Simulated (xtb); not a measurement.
xtb input (GFN1-xTB):

```bash
xtb mol.xyz --gfn 1 --sp --chrg 1 --uhf 1
```
mol.xyz:
```
3

Ge     0.00000000     0.00000000     0.00000000
O     -0.00000000    -0.00000000    -1.65214308
O      0.00000000     0.00000000     1.65214308
```

End of the output:

```
         :::::::::::::::::::::::::::::::::::::::::::::::::::::
         ::                     SUMMARY                     ::
         :::::::::::::::::::::::::::::::::::::::::::::::::::::
         :: total energy             -10.289039890226 Eh    ::
         :: gradient norm              0.016724038437 Eh/a0 ::
         :: HOMO-LUMO gap              6.302052276847 eV    ::
         ::.................................................::
         :: SCC energy               -10.317755792235 Eh    ::
         :: -> electrostatic           0.167909813655 Eh    ::
         :: repulsion energy           0.029218941607 Eh    ::
         :: dispersion energy         -0.000503039598 Eh    ::
         :: halogen bond corr.         0.000000000000 Eh    ::
         :: add. restraining           0.000000000000 Eh    ::
         :: total charge               1.000000000001 e     ::
         :::::::::::::::::::::::::::::::::::::::::::::::::::::

           -------------------------------------------------
          |                Property Printout                |
           -------------------------------------------------

    * Orbital Energies and Occupations

         #    Occupation            Energy/Eh            Energy/eV
      -------------------------------------------------------------
         1        2.0000           -1.1113126             -30.2404
         2        2.0000           -1.0774084             -29.3178
         3        2.0000           -0.9897801             -26.9333
         4        1.9758           -0.8798091             -23.9408
         5        1.7907           -0.8775609             -23.8796
         6        1.7907           -0.8775609             -23.8796
         7        1.7214           -0.8772021             -23.8699
         8        1.7214           -0.8772021             -23.8699 (HOMO)
         9                         -0.6456060             -17.5678 (LUMO)
        10                         -0.6149361             -16.7333
        11                         -0.6149361             -16.7333
        12                         -0.5882818             -16.0080
        13                         -0.5882818             -16.0080
Note: The following floating-point exceptions are signalling: IEEE_DENORMAL
normal termination of xtb
        14                         -0.5259620             -14.3122
        15                         -0.5259620             -14.3122
        16                         -0.4107605             -11.1774
        17                          0.1135159               3.0889
      -------------------------------------------------------------
                  HL-Gap            0.2315962 Eh            6.3021 eV
             Fermi-level           -0.8188511 Eh          -22.2821 eV

  Mulliken/CM5 charges         n(s)   n(p)   n(d)
     1Ge    1.10582  1.18380   1.285  0.921  0.689
     2O    -0.05291 -0.09190   1.764  4.289  0.000
     3O    -0.05291 -0.09190   1.764  4.289  0.000

Wiberg/Mayer (AO) data.
largest (>0.10) Wiberg bond orders for each atom

 ---------------------------------------------------------------------------
     #   Z sym  total        # sym  WBO       # sym  WBO       # sym  WBO
 ---------------------------------------------------------------------------
     1  32 Ge   3.414 --     3 O    1.707     2 O    1.707
     2   8 O    1.946 --     1 Ge   1.707     3 O    0.239
     3   8 O    1.946 --     1 Ge   1.707     2 O    0.239
 ---------------------------------------------------------------------------

Topologies differ in total number of bonds
Writing topology from bond orders to xtbtopo.mol

 dipole moment from electron density (au)
     X       Y       Z
  -0.0000   0.0000  -0.0000  total (Debye):    0.000

           -------------------------------------------------
          | TOTAL ENERGY              -10.289039890226 Eh   |
          | GRADIENT NORM               0.016724038437 Eh/α |
          | HOMO-LUMO GAP               6.302052276847 eV   |
           -------------------------------------------------

------------------------------------------------------------------------
------------------------------------------------------------------------
 total:
 SCF:
```
